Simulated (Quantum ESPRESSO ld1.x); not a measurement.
All-electron atom: U20+ in [Xe] 4f14 5d4. Calculated with ld1.x of Quantum ESPRESSO 7.5: scalar-relativistic Kohn-Sham, LDA (Slater exchange, Perdew-Zunger correlation), spin-polarised, spherical densities, point nucleus; open shells are filled with parallel spins first.

X-ray form factor f0, the Fourier transform of the density (f0(0) = 72):

| sin(theta)/lambda (1/angstrom) | f0 (electrons) |
|---|---|
| 0.05 | 71.779 |
| 0.1 | 71.125 |
| 0.15 | 70.061 |
| 0.2 | 68.627 |
| 0.25 | 66.874 |
| 0.3 | 64.858 |
| 0.4 | 60.290 |
| 0.5 | 55.405 |
| 0.6 | 50.597 |
| 0.8 | 42.108 |
| 1 | 35.447 |
| 1.25 | 29.075 |
| 1.5 | 24.141 |
| 2 | 17.584 |

The run behind this took 0.81 s (wall time) on one thread (processor not recorded).
